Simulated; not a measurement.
Species: Rf X. Configuration: [Rn] 5f7 7s2 (not the ground configuration). Calculated with a radial shooting solver on a logarithmic mesh with Libxc functionals: Dirac Kohn-Sham, exchange-only LDA, spin-unpolarised, spherical densities, point nucleus; open shells fill j = l - 1/2 first.

Normalised radial functions P(r) = r R(r) (large component), r in bohr:

```
   r/bohr * 6s1/2, o 7s1/2 (the largest magnitude, 1.22, reaches the edge; | marks zero, & curves that meet)
0.0008769                             |o*
 0.001021                             |o *
 0.001179                             | o*
 0.001373                             | o*
 0.001598                             | o*
 0.001845                             | o*
 0.002148                             | o *
 0.002501                             | o *
 0.002911                             | o *
 0.003362                             | o *
 0.003914                             | o *
 0.004557                             | o *
 0.005263                             | o *
 0.006127                             | o*
 0.007132                             | o*
 0.008303                             |o*
 0.009589                             |o*
  0.01116                             o*
    0.013                            *o
  0.01501                           *o|
  0.01747                          *o |
  0.02034                         * o |
  0.02368                        * o  |
  0.02735                       *  o  |
  0.03184                       *  o  |
  0.03706                        * o  |
   0.0428                          *o |
  0.04983                            *o
  0.05801                             |o*
  0.06753                             |  o *
  0.07799                             |   o   *
   0.0908                             |   o   *
   0.1057                             |   o  *
   0.1221                             | o*
   0.1421                           *o|
   0.1654                     *   o   |
   0.1926                  *    o     |
   0.2224                   *   o     |
    0.259                       *  o  |
   0.3015                             | &
   0.3482                             |     o   *
   0.4053                             |       o      *
   0.4718                             |      o       *
   0.5493                             | o    *
   0.6344                         &   |
   0.7385             *     o         |
   0.8597     *           o           |
   0.9929  *                o         |
    1.156    *                      o |
    1.346          *                  |      o
    1.567                 *           |              o
    1.809                      *      |                   o
    2.106                          *  |                  o
    2.452                            *|              o
    2.832                             *         o
    3.297                             *    o
    3.838                             * o
    4.468                             *o
     5.16                             &
    6.007                             &
```

6s1/2: eigenvalue -226.52 eV, 5 radial nodes at r = 0.0120, 0.0514, 0.133, 0.289, 0.606 bohr, <r> = 1.05 bohr, 90 % of the charge inside 1.46 bohr. 7s1/2: eigenvalue -102.62 eV, 6 radial nodes at r = 0.0120, 0.0514, 0.133, 0.286, 0.581, 1.20 bohr, <r> = 1.97 bohr, 90 % of the charge inside 2.71 bohr.

The run behind this took 0.28 s on one thread (processor not recorded).
